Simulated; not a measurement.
CH5NOSW (`[CH3][W]([NH2])(=[O])=[S]`). Total charge 0; spin multiplicity 1. Correlated methods include outer-core shells of W, which these sets cover unevenly. W: def2 effective core potential.

```xyz
10

C     1.352   -0.283    0.720
W    -0.372    0.685   -0.018
N    -1.447   -0.649   -0.902
O    -1.149    1.299    1.362
S     0.328    2.203   -1.353
H     1.981    0.432    1.254
H     1.059   -1.078    1.412
H     1.930   -0.713   -0.102
H    -1.430   -0.814   -1.898
H    -2.253   -1.083   -0.474
```

(1) Give the diagnostics of a CCSD(T)/def2-TZVPP run (frozen core). (An estimate is asked.)

Answers

(1) Computed: T1 = 0.0224, largest single amplitude 0.049, largest double 0.061, (T) share of the correlation energy 5.6 %, 14 CCSD cycles. The RHF solution is stable towards an unrestricted one. T1 lies over the customary mark of 0.02 for closed shells; compounds of d metals often pass it without a breakdown.
